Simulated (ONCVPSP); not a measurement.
**thorium: variants of one ONCV potential**

Base potential:

| Property | Result |
| --- | --- |
| Element | thorium |
| Generator | ONCVPSP 4.0.1 |
| Type | optimised norm-conserving Vanderbilt (ONCV) |
| Functional | PBE |
| Relativity | scalar-relativistic |
| Frozen core | [Xe] 4f14 5d10 |
| Valence charge | 12 |
| Reference configuration | 6s2 6p6 6d2 7s1.5 7p0.5 |
| Partial waves | 6s+7s: rc 2.90 bohr, ncon 4, nbas 8, qcut 3.2 1/bohr, 3 projectors, debl 2.6 Ha; 6p+7p: rc 3.40 bohr, ncon 3, nbas 7, qcut 3.6 1/bohr, 2 projectors; 6d: rc 3.20 bohr, ncon 3, nbas 8, qcut 3.9 1/bohr, 2 projectors, debl 2.8 Ha; f scattering state at 0.14 Ha: rc 3.15 bohr, ncon 3, nbas 6, qcut 3.4 1/bohr, 2 projectors, debl 0.7 Ha |
| Local potential | polynomial inside 2.35 bohr (lpopt 4, dvloc0 0 Ha) |
| Core correction | Teter function, fcfact 3.5, rcfact 1.45 |

In the f channel the program set the typed energies aside and used -0.164, 0.536 Ha.

All-electron outer shells of the reference configuration (PBE, scalar-relativistic, ld1.x):

| shell | level (eV) | outermost node (bohr) | outermost maximum (bohr) |
| --- | --- | --- | --- |
| 5d | -91.58 | 0.44 | 0.83 |
| 6s | -46.57 | 0.81 | 1.42 |
| 6p | -24.00 | 0.93 | 1.67 |
| 7s | -4.83 | 1.82 | 3.49 |
| 6d | -3.62 | 1.12 | 2.40 |
| 7p | -1.57 | 2.27 | 4.83 |

Cutoffs, loose and tight: the cutoffs (Ha) at which the residual kinetic energy of the hardest occupied pseudo-wave falls to 1 and 0.1 mHa per electron. They do not see the model core or the augmentation charge, which bear on the density cutoff. Test errors are all-electron minus pseudo excitation energies from the reference, over the configurations 6s2 6p6 6d2 7s2 7p0; 6s2 6p6 6d2 7s1 7p0; 6s2 6p6 6d2 7s0 7p0; 5f1 6s2 6p6 6d2 7s0 7p0. A dash means not determined; rows that change the core or the reference have their own tests.

For the base: The cutoffs count occupied waves only; projector 1 of the f channel, the hardest unoccupied one, needs 23 Ha at the loose tolerance.

```csv
change,outcome,"cutoff, loose","cutoff, tight",bound ghosts,GHOST(+) flags above zero,largest test error (meV)
base,"generated, projector energies reset by the program",4.6 Ha,12 Ha,none,none,+778
"all radii but the core radius scaled by about 0.78 (s 2.26, p 2.66, d 2.50, f 2.46 bohr); local potential polynomial inside 1.84 bohr (lpopt 4, dvloc0 0 Ha)","generated, projector energies reset by the program",26 Ha,35 Ha,none,s,+463
"all radii but the core radius scaled by about 1.06 (s 3.08, p 3.60, d 3.40, f 3.34 bohr); local potential polynomial inside 2.50 bohr (lpopt 4, dvloc0 0 Ha)","generated, projector energies reset by the program",4.5 Ha,6.2 Ha,none,none,+841
"all radii but the core radius scaled by about 1.12 (s 3.24, p 3.80, d 3.58, f 3.52 bohr); local potential polynomial inside 2.64 bohr (lpopt 4, dvloc0 0 Ha)","generated, projector energies reset by the program",4.5 Ha,5.4 Ha,none,none,+890
"all radii but the core radius scaled by about 1.20 (s 3.48, p 4.08, d 3.84, f 3.78 bohr); local potential polynomial inside 2.82 bohr (lpopt 4, dvloc0 0 Ha)","generated, projector energies reset by the program",4.4 Ha,5.3 Ha,none,none,+952
"all radii but the core radius scaled by about 1.33 (s 3.84, p 4.52, d 4.24, f 4.18 bohr); local potential polynomial inside 3.12 bohr (lpopt 4, dvloc0 0 Ha)","generated, projector energies reset by the program",4.2 Ha,5.0 Ha,none,none,+1020
```

Problem. What comes out with this change to the base: all radii but the core radius scaled by about 0.89 (s 2.58, p 3.04, d 2.86, f 2.80 bohr); local potential polynomial inside 2.10 bohr (lpopt 4, dvloc0 0 Ha)?

Solution. outcome: generated, projector energies reset by the program; cutoff, loose: 5.4 Ha; cutoff, tight: 23 Ha; bound ghosts: none; GHOST(+) flags above zero: s; largest test error (meV): +634.

Reading the sweep of the scale of all radii but the core radius (base = 1) (base included, trends over the rows without a ghost): The loose cutoff falls from 26 Ha at 0.78 to 4.2 Ha at 1.33. A larger radius leaves more room for a smooth pseudo-wave, so fewer plane waves are needed; a smaller one forces it to follow the all-electron wave where it bends sharply. The median size of the test errors (rows with all tests solved) rises from 10.3 meV at 0.78 to 32.5 meV at 1.33. More of the atom is replaced by a form fitted at one configuration, so other configurations suffer as the radius grows.

Timing: 7 timed runs behind this took 6.2 to 10 s of wall time each (median 7.4 s), on one thread (processor not recorded).
